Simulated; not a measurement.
Ne4+, configuration 1s1.75 2s2 2p2 3s0.25 (fractional occupations, a model configuration). Method: scalar-relativistic Kohn-Sham, B86b exchange with PBE correlation, spin-polarised, spherical densities, finite nucleus; open shells are filled with parallel spins first; Fermi nuclear charge, rms radius 3.0055 fm; computed with a radial shooting solver on a logarithmic mesh with Libxc functionals.

Normalised radial functions P(r) = r R(r), r in bohr:

r         1s up  1s down  2s down
0.01761  0.9105   0.9100   0.2530
0.0197   0.9971   0.9965   0.2769
0.02204  1.0892   1.0886   0.3021
0.02465  1.1866   1.1859   0.3286
0.02779  1.2961   1.2954   0.3582
0.03108  1.4024   1.4017   0.3867
0.03477  1.5117   1.5109   0.4155
0.03889  1.6224   1.6215   0.4442
0.04384  1.7407   1.7398   0.4741
0.04904  1.8485   1.8476   0.5001
0.05485  1.9512   1.9503   0.5235
0.06135  2.0458   2.0449   0.5429
0.06862  2.1290   2.1282   0.5568
0.07737  2.2014   2.2006   0.5640
0.08654  2.2493   2.2487   0.5615
0.0968   2.2744   2.2739   0.5481
0.1083   2.2733   2.2729   0.5218
0.1221   2.2396   2.2394   0.4773
0.1365   2.1759   2.1758   0.4185
0.1527   2.0801   2.0802   0.3416
0.1708   1.9532   1.9535   0.2459
0.1926   1.7858   1.7863   0.1224
0.2154   1.6050   1.6057  -0.0112
0.241    1.4070   1.4079  -0.1602
0.2695   1.1999   1.2009  -0.3208
0.3039   0.9778   0.9786  -0.4997
0.3399   0.7799   0.7800  -0.6659
0.3802   0.5989   0.5985  -0.8237
0.4252   0.4409   0.4404  -0.9650
0.4794   0.3013   0.3011  -1.0876
0.5363   0.2000   0.2000  -1.1663
0.5998   0.1251   0.1252  -1.2038
0.6709   0.0732   0.0734  -1.1967
0.7504   0.0398   0.0400  -1.1457
0.8461   0.0189   0.0191  -1.0471
0.9464   0.0086   0.0087  -0.9230
1.059    0.0035   0.0036  -0.7791
1.184    0.0013   0.0013  -0.6278
1.335    0.0004   0.0004  -0.4708
1.493    0.0001   0.0001  -0.3397
1.67     0.0000   0.0000  -0.2304
1.868    0.0000   0.0000  -0.1458
2.106    0.0000   0.0000  -0.0821
2.356    0.0000   0.0000  -0.0439
2.635    0.0000   0.0000  -0.0214
2.947    0.0000   0.0000  -0.0094
3.323    0.0000   0.0000  -0.0034
3.717    0.0000   0.0000  -0.0012
4.157    0.0000   0.0000  -0.0003
4.65     0.0000   0.0000  -0.0001
5.243    0.0000   0.0000  0.0000
5.864    0.0000   0.0000  0.0000
6.559    0.0000   0.0000  0.0000

1s up: eigenvalue -984.68 eV, 0 radial nodes, <r> = 0.156 bohr, 90 % of the charge inside 0.279 bohr. 1s down: eigenvalue -973.99 eV, 0 radial nodes, <r> = 0.156 bohr, 90 % of the charge inside 0.279 bohr. 2s down: eigenvalue -132.63 eV, 1 radial node at r = 0.214 bohr, <r> = 0.756 bohr, 90 % of the charge inside 1.18 bohr.

Timing: the calculation behind this needed 0.11 s (wall time) on one thread (processor not recorded).
